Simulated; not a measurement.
Geometry (Å), basis cc-pVTZ:
```xyz
19

C      2.53094    -0.00816    -0.33256
C      1.21500     0.76184    -0.43448
C     -0.02174    -0.08197    -0.28083
C     -1.34906     0.62044    -0.23933
C     -2.56557    -0.29256    -0.10373
O      0.09331    -0.85227     1.13283
H      2.55863    -0.85424    -1.02129
H      2.73363    -0.37648     0.68009
H      3.36835     0.64355    -0.57580
H      1.13009     1.20448    -1.43170
H      1.18614     1.59792     0.26957
H     -0.02668    -0.95348    -0.93357
H     -1.33060     1.39083     0.53990
H     -1.40106     1.17117    -1.18406
H     -2.57647    -0.83220     0.84406
H     -3.47933     0.29702    -0.15425
H     -2.59687    -1.02710    -0.90942
H     -0.17770    -0.28233     1.87568
H      1.00806    -1.15852     1.28368
```

Output of a run of the program:

```
Functional definition: PBE
integrals: 1.48 GiB planned
2037 factors; integrals over basis functions are off by at most 1.3e-3 eV
0.47 GiB of the device are held for the grids
2.07 GiB of device memory are held for the factors and their scratch space
mean field: 3.16 GiB planned
mean field evaluation 1: about -7401.4602 eV, gradient 1.1e2 eV
mean field evaluation 2: about -7401.4337 eV, gradient 1.1e2 eV
mean field evaluation 4: about -7429.0277 eV, gradient 1.8e1 eV
mean field evaluation 8: about -7429.6936 eV, gradient 3.1e-1 eV
mean field evaluation 16: about -7429.6912 eV, gradient 2.1e-4 eV
mean field -7429.69120241 eV, -273.0361156629 hartree, gradient 7.0e-6 eV, S^2 0.000000; 0 other end points of the search recorded, 0 dependent functions left out
6 core orbitals not correlated
reference -7389.36580368 eV, -271.5541845933 hartree; 19, 19 occupied and 337, 337 virtual orbitals, 2037 factors
Total energy: -7440.18193580 eV, -273.4216430040 hartree
```

Task: Write an input that produces this run.

Result: Several could match; the one computed here: 
Input:
```yaml
crystal:
  periodic: [false, false, false]
  atoms:
    - {symbol: C, position_ang: [2.53093641, -0.00816400, -0.33256445]}
    - {symbol: C, position_ang: [1.21499620, 0.76183567, -0.43448400]}
    - {symbol: C, position_ang: [-0.02174164, -0.08196675, -0.28082596]}
    - {symbol: C, position_ang: [-1.34905542, 0.62043894, -0.23932696]}
    - {symbol: C, position_ang: [-2.56557335, -0.29255794, -0.10372690]}
    - {symbol: O, position_ang: [0.09330679, -0.85226717, 1.13283405]}
    - {symbol: H, position_ang: [2.55863426, -0.85424390, -1.02128754]}
    - {symbol: H, position_ang: [2.73362989, -0.37647748, 0.68008620]}
    - {symbol: H, position_ang: [3.36834647, 0.64355481, -0.57579630]}
    - {symbol: H, position_ang: [1.13008680, 1.20448387, -1.43170478]}
    - {symbol: H, position_ang: [1.18614276, 1.59791863, 0.26956501]}
    - {symbol: H, position_ang: [-0.02667647, -0.95348194, -0.93356758]}
    - {symbol: H, position_ang: [-1.33060188, 1.39082977, 0.53990362]}
    - {symbol: H, position_ang: [-1.40106381, 1.17117411, -1.18405568]}
    - {symbol: H, position_ang: [-2.57647006, -0.83220139, 0.84406351]}
    - {symbol: H, position_ang: [-3.47933438, 0.29702398, -0.15425308]}
    - {symbol: H, position_ang: [-2.59687279, -1.02710345, -0.90942404]}
    - {symbol: H, position_ang: [-0.17770491, -0.28233429, 1.87568281]}
    - {symbol: H, position_ang: [1.00805677, -1.15852076, 1.28368488]}
basis:
  gaussian:
    orbitals: cc-pVTZ
hamiltonian:
  xc: pbe
total_charge: 1
magnetization: {spin_polarized: false}
correlation: {method: rpa, electrons: outside_noble_gas}
```
